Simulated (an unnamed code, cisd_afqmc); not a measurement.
System: C2H2Cl2, charge 0, singlet. C2H2Cl2 (SMILES Cl/C=C/Cl).
B3LYP-D3(BJ)/def2-TZVP minimum from the unnamed code:
```xyz
6

Cl     2.1224     0.3583    -0.0131
C      0.5508    -0.3656     0.0034
C     -0.5508     0.3656    -0.0034
Cl    -2.1224    -0.3583     0.0131
H      0.5535    -1.4450     0.0193
H     -0.5535     1.4450    -0.0193
```
Charge 0, spin multiplicity 1.

Atomisation energy term by term, kcal/mol (programs: unnamed code, cisd_afqmc). UHF or UKS for unpaired electrons; spin-orbit terms are left out. Cores are frozen in correlated methods. Rows without X2C or -DK are non-relativistic. AFQMC is phaseless with a CISD trial state; ± is one standard error, without the phaseless bias. Outlying blocks are dropped, and bars are widened where a walk drifts. Over all cases where full CI ran beside it in this data, AFQMC minus full CI had a median of +0.1 mEh and passed +0.4 mEh in a tenth of the cases. CBS(X,Y): correlation extrapolated as X^-3, Hartree-Fock from the larger set (Q,5: extrapolated as (X+1)exp(-9√X)). A bracket is a step between two methods taken in the basis named. 'core' is core correlation in cc-pwCVTZ (1s frozen past Ne), 'X2C' scalar relativity in cc-pVTZ-DK, both at CCSD(T). For partners of very few electrons the exact lower level stands in for a higher one. The restricted determinant of C2H2Cl2 (Cl/C=C/Cl, singlet) is unstable towards broken spin symmetry in at least one set run.

```json
[
 {"term": "Hartree-Fock", "basis": "CBS(cc-pV(Q+d)Z,cc-pV(5+d)Z)", "kcal/mol": "366.49"},
 {"term": "CCSD correlation", "basis": "CBS(cc-pV(Q+d)Z,cc-pV(5+d)Z)", "kcal/mol": "139.61"},
 {"term": "(T)", "basis": "CBS(cc-pV(Q+d)Z,cc-pV(5+d)Z)", "kcal/mol": "13.79"},
 {"term": "CCSDT(Q) - CCSD(T)", "basis": "cc-pV(D+d)Z", "kcal/mol": "0.59"},
 {"term": "core correlation", "basis": "cc-pwCVTZ", "kcal/mol": "2.63"},
 {"term": "scalar relativity", "basis": "X2C, cc-pVTZ-DK", "kcal/mol": "-0.75"},
 {"term": "minus zero-point energy", "basis": "B3LYP-D3(BJ)/def2-TZVP, harmonic", "kcal/mol": "-21.18"},
 {"term": "sum: D0", "basis": "", "kcal/mol": "501.2"}
]
```

The step beyond CCSD(T) by other levels: AFQMC/CISD in cc-pV(T+d)Z 1.10 ± 0.29 kcal/mol.
